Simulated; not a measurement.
Reactions of AlFH₅NOSi, SMILES `[NH2][Al]([F])[O][SiH3]`.

Program: an electronic-structure code. Geometries: PBE0-D4/def2-TZVP. ΔE: electronic, gas phase. CCSD(T)/CBS is the MP2 limit (def2-TZVPP, def2-QZVPP) plus CCSD(T) − MP2 in def2-TZVPP, frozen cores. This one scheme is used for every species. For Mg outer-core shells are correlated without core-valence functions, which leaves a few kJ/mol of doubt a bond. Each species was taken in one conformer, which may not be the lowest.

Question: Order these by ΔE at CCSD(T)/CBS, lowest first. (An estimate is asked.)
A. `[NH2][Al]([F])[O][SiH3]` + `O[Si](O)(F)Cl` → `O[Si](F)(Cl)O[SiH3]` + `[NH2][Al]([OH])[F]`
B. `[NH2][Al]([F])[O][SiH3]` + `N=C(N)O` → `N=C(N)O[SiH3]` + `[NH2][Al]([OH])[F]`
C. `[NH2][Al]([F])[O][SiH3]` + NH₃ → `[NH2][Al]([NH2])[F]` + `O[SiH3]`
D. `[NH2][Al]([F])[O][SiH3]` + `S[SiH2]Cl` → `[SiH3]S[SiH2]Cl` + `[NH2][Al]([OH])[F]`
E. `[NH2][Al]([F])[O][SiH3]` + `C[S][Mg][OH]` → `C[S][Mg][O][SiH3]` + `[NH2][Al]([OH])[F]`
F. `[NH2][Al]([F])[O][SiH3]` + CH₃OH → `C[O][Al]([F])[O][SiH3]` + NH₃

Answer: F (-36.8 kJ/mol), E (-11.2 kJ/mol), A (+8.7 kJ/mol), B (+31.4 kJ/mol), D (+48.6 kJ/mol), C (+73.8 kJ/mol).

Largest T1 diagnostic: 0.013, for `N=C(N)O[SiH3]`.

Wall times of runs on species here: PBE0-D4/def2-TZVP vibrational analysis (11 runs), 7.5 s to 2.7 min each. They ran on 2 to 4 threads of various AMD EPYC, Arm Neoverse and Intel Xeon processors (where recorded), plus one NVIDIA H100 GPU for one of the runs. Some shared hosts and GPUs; development build.
